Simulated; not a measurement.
Input file for In(H)2(F)(HOMe) (CH6FInO), SMILES CO.[F][InH2] (of its parts, which are bonded in the computed structure), neutral, multiplicity 1, PBE/def2-SVPD. Coordinates come from a r2SCAN-D4/def2-SVP optimisation. The def2 effective core potentials stand for the cores of In; spin–orbit coupling is left out.

Input:
```yaml
crystal:
  periodic: [false, false, false]
  atoms:
    - {symbol: In, position_ang: [0.65064619, -0.02539332, 0.36503481]}
    - {symbol: H, position_ang: [0.32174735, -1.52834253, 1.12382080]}
    - {symbol: H, position_ang: [1.98835888, 0.84286981, -0.24861401]}
    - {symbol: F, position_ang: [-0.87150035, 1.27380779, 0.79222603]}
    - {symbol: C, position_ang: [-1.86093832, -1.04859373, -1.58345947]}
    - {symbol: O, position_ang: [-0.94382706, 0.01096566, -1.33715802]}
    - {symbol: H, position_ang: [-2.19245034, -1.53649495, -0.64993754]}
    - {symbol: H, position_ang: [-1.35607920, -1.79436870, -2.21284685]}
    - {symbol: H, position_ang: [-2.74229397, -0.67245762, -2.12786514]}
    - {symbol: H, position_ang: [-1.34119625, 0.67263398, -0.70327626]}
basis:
  gaussian:
    orbitals: def2-SVPD
hamiltonian:
  xc: {name: PBE}
```

Output:

```
WARN dft: RAYON_NUM_THREADS=1 ignored (pool sized by the plan → 1); use --threads N
Functional definition: PBE
integrals: 0.07 GiB planned
1276 factors; their error is unknown
mean field: 0.52 GiB planned
mean field evaluation 1: about -11054.2265 eV, gradient 6.6e1 eV
mean field evaluation 2: about -11008.0788 eV, gradient 1.7e2 eV
mean field evaluation 4: about -11062.2935 eV, gradient 1.4e1 eV
mean field evaluation 8: about -11062.6463 eV, gradient 3.1e-1 eV
mean field evaluation 16: about -11062.6049 eV, gradient 3.5e-4 eV
mean field -11062.60489511 eV, -406.5432313923 hartree, gradient 3.3e-5 eV, S^2 0.000000; 0 other end points of the search recorded, 0 dependent functions left out
reference -11062.60494796 eV, -406.5432333346 hartree; 25, 25 occupied and 121, 121 virtual orbitals, 1276 factors
Total energy: -11062.60494796 eV, -406.5432333346 hartree
```

Self-consistency was reached.
